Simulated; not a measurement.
## Ligand exchange: C5H10O + Si(CH3)2(NH2)2 → C4H9NO + Si(CH3)3(NH2)

Species: C5H10O (3-methyl-2-butanone) `CC(=O)C(C)C`, singlet; Si(CH3)2(NH2)2, singlet; C4H9NO (isobutyramide) `CC(C)C(N)=O`, singlet; Si(CH3)3(NH2), singlet. The partners trade CH3 for NH2: C–CH3 and Si–NH2 bonds give way to C–NH2 and Si–CH3.

Shapes, held fixed at every level: PBE0-D4/def2-TZVP. Flexible molecules stand in one conformer, not always the lowest. Programs: an electronic-structure code. Electronic energies: no zero-point or thermal term.

| level | kind | ΔE (kJ/mol) | less CCSD(T)/CBS estimate |
| --- | --- | --- | --- |
| HF/def2-TZVPP | Hartree–Fock | +14.9 | -1.6 |
| r2SCAN-D4/def2-TZVPP | meta-GGA | +1.4 | -15.1 |
| B3LYP-D4/def2-TZVPP | global hybrid | +6.5 | -10.0 |
| wB97M-V/def2-TZVPP | range-separated hybrid | +9.0 | -7.5 |
| wB97X-V/def2-TZVPP | range-separated hybrid | +7.0 | -9.5 |
| MP2/def2-TZVPP | perturbation theory | +12.7 | -3.8 |
| CCSD(T)/def2-TZVPP | coupled cluster or CI | +14.0 | -2.5 |
| CCSD(T)/CBS estimate | coupled cluster or CI | +16.5 | 0.0 |

The highest level, CCSD(T)/CBS estimate, gives ΔE = +16.5 kJ/mol; the levels span +1.4 to +16.5. The column of differences is taken from that level and isn't an error. No measured value is set beside it here. The CBS estimate extrapolates MP2 from def2-TZVPP and def2-QZVPP and adds CCSD(T) − MP2 in the triple-zeta set, cores frozen.

Timing: 23 of the runs behind this (inputs of 15 to 16 atoms) took 2.5 s to 3.9 min of wall time each (median 7 s), on 2 to 8 threads of various AMD EPYC, Arm Neoverse and Intel Xeon processors, plus one NVIDIA H100 GPU for 11 of the runs. The hosts and some GPUs were shared, so the times are rough. The program was a development build.
